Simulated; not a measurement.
`F[SiH]([SiH3])O[SiH3]` → `F[SiH2]O[SiH3]` + `[SiH2]` at 400 K and 1 bar (silylene loss).

Program: an electronic-structure code. Geometries: PBE0-D4/def2-TZVP. ΔE: electronic, gas phase. CBS: MP2 limit from def2 TZ/QZ plus the TZ coupled-cluster correction, frozen cores. This one scheme is used for every species. One conformer a species, not always the lowest.

```tsv
species	CCSD(T)/CBS energy (Eh)	H − E (kJ/mol)	S (J/(mol·K))
`F[SiH]([SiH3])O[SiH3]`	-1046.55730	217.5	455.1
`F[SiH2]O[SiH3]`	-756.28164	162.5	380.9
`[SiH2]`	-290.19011	44.2	218.1
```

H − E and S are ideal-gas, rigid-rotor, harmonic terms from PBE0-D4/def2-TZVP, for one conformer and one mirror image of each species. 1 Eh = 2625.50 kJ/mol, R = 8.31446 J/(mol·K).

Q: By hand: ΔE, ΔH, ΔS and ΔG.

A: ΔE = (-756.28164) + (-290.19011) − (-1046.55730) = 0.08555 Eh = 224.6 kJ/mol. Δ(H − E) = 162.5 + 44.2 − 217.5 = -10.8, so ΔH = 213.8 kJ/mol. ΔS = 380.9 + 218.1 − 455.1 = 143.9 J/(mol·K). ΔG = 213.8 − 400 × (143.9)/1000 = 156.2 kJ/mol.

Q: By hand: the equilibrium constant, and the temperature at which ΔG would vanish if ΔH and ΔS stayed fixed.

A: log₁₀ K = −ΔG/(RT ln 10) = -20.4. ΔG = 0 at ΔH/ΔS = 1486 K.

The number of gas molecules changes by +1, which sets the sign of ΔS. A doubt of 5 kJ/mol in ΔE shifts log₁₀ K by 0.7 here. Other conformers and mirror images would add mixing entropy, several J/(mol·K) or more a flexible species. Modes under 60 cm⁻¹, often nearly free rotors, make the harmonic entropy too high. These are equilibria of isolated gas molecules and say nothing of rates. Largest T1 diagnostic: 0.014 (customary marks: 0.02 for closed shells, 0.045 for open ones).

Wall times of runs on species here (3 to 12 atoms): PBE0-D4/def2-TZVP relaxation (3 runs), 1.3 to 78 s each; PBE0-D4/def2-TZVP vibrational analysis (3 runs), 0.9 s to 3.5 min each. They ran on 2 to 4 threads of Arm Neoverse V1 (where recorded). Some hosts were shared, so the times are rough. The program was a development build.
